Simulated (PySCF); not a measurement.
2,3,3-trimethyl-1-butene, C7H14.
Numbering: `[CH2:1]=[C:2]([CH3:3])[C:4]([CH3:5])([CH3:6])[CH3:7]` (hydrogens: H8, H9 on C1; H10, H11, H12 on C3; H13, H14, H15 on C5; H16, H17, H18 on C6; H19, H20, H21 on C7)

Computed geometry: GFN2-xTB, gas phase.

(1) List the bond lengths, angles and torsions at this level.

Results:

(1) 
```csv
bond,length (Å),order
C1=C2,1.324,double
C2–C3,1.503,single
C2–C4,1.521,single
"C4–C5, C4–C6, C4–C7",1.534,single
C1–H8,1.074,single
C1–H9,1.078,single
"C3–H10, C3–H11, C3–H12",1.088,single
C5–H13 and 8 like bonds,1.088,single
```

Bonds in one row agree within 0.01 Å and their mean is given. Orders are formal, as drawn. A selection of angles:
```csv
angle,degrees
C2–C1–H8,123.7
C2–C1–H9,121.0
H8–C1–H9,115.3
C1–C2–C3,119.6
C1–C2–C4,123.7
C3–C2–C4,116.7
C2–C3–H10,110.5
C2–C3–H11,111.4
H10–C3–H11,108.0
C2–C4–C5,108.9
C2–C4–C6,112.1
C5–C4–C6,108.2
C5–C4–C7,109.3
C4–C5–H13,110.3
C4–C5–H15,111.4
H13–C5–H14,108.5
H17–C6–H18,109.0
```

Dihedral angles: C1–C2–C4–C5 107° (anticlinal). The mirror-image conformer, all signs reversed, is as good.

Of the pairs four or more bonds apart, C6···H8 is among the closest relative to their van der Waals radii: 2.54 Å, 87 % of the sum of Bondi's values. The C–C distances run from 1.324 Å (C1=C2, drawn double) to 1.536 Å (C4–C5, drawn single), a spread of 0.212 Å.

Point group: C1 (no symmetry element, even within 0.4 Å). No frequency check.

Timing: the PBE0/pcSseg-1 NMR shielding run behind this (21 atoms in its input) needed 24 s on one thread of Arm Neoverse V2, with a peak memory of 1 GiB. The host was shared with other jobs.
